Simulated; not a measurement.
Gas-phase electronic energies from the program, PBE0-D4/def2-TZVP geometries. CCSD(T)/CBS adds triple-zeta CCSD(T) − MP2 to the extrapolated MP2 energy (def2 sets, frozen cores). Functionals use def2-TZVPP. B3LYP here is the variant with VWN-RPA as its local correlation; programs differ in this. Each species was taken in one conformer, which may not be the lowest.

Reaction (formal exchange of groups at a C–C bond): `CCCCCCCCC` + `CBC=S` → `CB(C)C=S` + `CCCCCCCC`

`CCCCCCCCC`:

```xyz
29

C     0.976    2.980    0.187
C     1.722    2.136   -0.832
C     2.520    0.989   -0.220
C     1.702   -0.009    0.591
C     0.597   -0.696   -0.193
C    -0.135   -1.754    0.620
C    -1.314   -2.409   -0.104
C    -2.674   -1.776    0.174
C    -2.803   -0.314   -0.222
H     0.482    3.831   -0.289
H     0.204    2.404    0.705
H     1.657    3.374    0.948
H     2.411    2.775   -1.394
H     1.014    1.743   -1.569
H     3.303    1.408    0.423
H     3.039    0.453   -1.023
H     1.265    0.489    1.464
H     2.379   -0.771    0.996
H    -0.116    0.047   -0.560
H     1.024   -1.167   -1.088
H     0.590   -2.523    0.909
H    -0.487   -1.312    1.561
H    -1.374   -3.464    0.182
H    -1.123   -2.403   -1.184
H    -3.442   -2.357   -0.349
H    -2.896   -1.878    1.243
H    -3.821    0.047   -0.056
H    -2.133    0.324    0.358
H    -2.567   -0.167   -1.280
```

`CBC=S`:

Z-matrix (Å, degrees):
```
C
B 1 1.567
H 1 1.091 2 114.4
H 1 1.099 2 107.2 3 -119.4
H 1 1.093 2 111.9 3 124.8
C 2 1.533 1 122.9 3 13.1
S 2 2.365 1 115.5 3 -35.7
H 2 1.200 1 120.7 3 -170.0
H 6 1.088 2 138.4 1 86.5
```

`CB(C)C=S`:

Cartesian coordinates in Å:
```
C -0.757 0.889 -0.960
B -0.029 0.014 0.118
C 0.409 -1.460 -0.166
C 0.287 0.660 1.494
S 1.743 1.362 1.593
H -1.450 1.628 -0.553
H -1.258 0.293 -1.725
H 0.035 1.457 -1.467
H -0.431 -2.102 0.140
H 1.277 -1.782 0.411
H 0.576 -1.658 -1.228
H -0.402 0.700 2.343
```

`CCCCCCCC`:

Cartesian coordinates in Å:
```
C -2.985 1.110 2.531
C -2.403 0.635 1.210
C -0.981 0.114 1.339
C -0.391 -0.367 0.024
C 1.034 -0.878 0.162
C 1.621 -1.458 -1.120
C 1.698 -0.491 -2.296
C 2.541 0.744 -2.024
H -3.008 0.299 3.265
H -4.006 1.480 2.412
H -2.385 1.920 2.956
H -3.038 -0.154 0.790
H -2.422 1.456 0.483
H -0.960 -0.705 2.069
H -0.343 0.904 1.755
H -1.023 -1.164 -0.389
H -0.426 0.452 -0.703
H 1.059 -1.652 0.938
H 1.673 -0.068 0.533
H 2.629 -1.835 -0.907
H 1.027 -2.330 -1.418
H 2.112 -1.027 -3.157
H 0.689 -0.187 -2.593
H 2.112 1.362 -1.231
H 3.554 0.470 -1.715
H 2.624 1.371 -2.916
```

| level | ΔE (kJ/mol) | difference from CCSD(T)/CBS |
| --- | --- | --- |
| r2SCAN-D4 | -60.6 | -0.4 |
| PBE0-D4 | -59.4 | 0.8 |
| B3LYP-D4 | -63.2 | -3.0 |
| ωB97X-V | -61.5 | -1.3 |
| ωB97M-V | -60.9 | -0.7 |
| PBE | -58.8 | 1.4 |
| PBE0 | -62.1 | -1.9 |
| B3LYP | -67.4 | -7.2 |
| MP2/def2-TZVPP | -58.1 | 2.1 |
| SCS-MP2/def2-TZVPP | -59.9 | 0.3 |
| CCSD/def2-TZVPP | -62.4 | -2.2 |
| CCSD(T)/def2-TZVPP | -58.5 | 1.7 |
| SCS-MP2/def2-QZVPP | -61.0 | -0.8 |
| HF/CBS(def2) | -77.8 | -17.6 |
| MP2/CBS(def2) | -59.7 | 0.5 |
| CCSD/CBS(def2) | -64.1 | -3.9 |
| CCSD(T)/CBS | -60.2 | 0 |

Largest T1 diagnostic among the species: 0.019.

The D4 term adds +4.2 kJ/mol with B3LYP and +2.6 kJ/mol with PBE0; it sums over pairs of atoms, weighted by their polarisabilities, and B3LYP, whose exchange is more repulsive, gets the larger term. In def2-TZVPP, CCSD(T) changes the Hartree–Fock value by +19.1 kJ/mol (the triples alone add +3.9 kJ/mol) and MP2 changes it by +19.5 kJ/mol. From PBE to PBE0 (25 % exact exchange), in def2-TZVPP and without D4, ΔE moves by −3.3 kJ/mol.

CCSD(T)/CBS has its own doubt, a few kJ/mol and more with outer-core shells, so smaller differences from it don't rank the levels.

Wall times of runs on species here (9 to 29 atoms): PBE0-D4/def2-TZVPP single point (4 runs), 2.6 to 13 s each on 2 to 6 threads, plus one NVIDIA H100 GPU for 2 of the runs; r2SCAN-D4/def2-TZVPP single point (4 runs), 2.6 to 7.5 s each on 2 to 6 threads, plus one NVIDIA H100 GPU for 2 of the runs; wB97X-V/def2-TZVPP single point (4 runs), 3.2 to 14 s each on 2 to 6 threads, plus one NVIDIA H100 GPU for 2 of the runs; wB97M-V/def2-TZVPP single point (4 runs), 4.3 to 16 s each on 2 to 6 threads, plus one NVIDIA H100 GPU for 2 of the runs; PBE0-D4/def2-TZVP relaxation (4 runs), 12 s to 3.9 min each on 2 to 6 threads, plus one NVIDIA H100 GPU for 2 of the runs; CCSD(T)/def2-TZVPP single point (4 runs), 26 s to 3.4 min each on 2 to 6 threads, plus one NVIDIA H100 GPU for 2 of the runs. They ran on various AMD EPYC and Arm Neoverse processors (where recorded). Some hosts and some GPUs were shared with other jobs. The program was a development build.
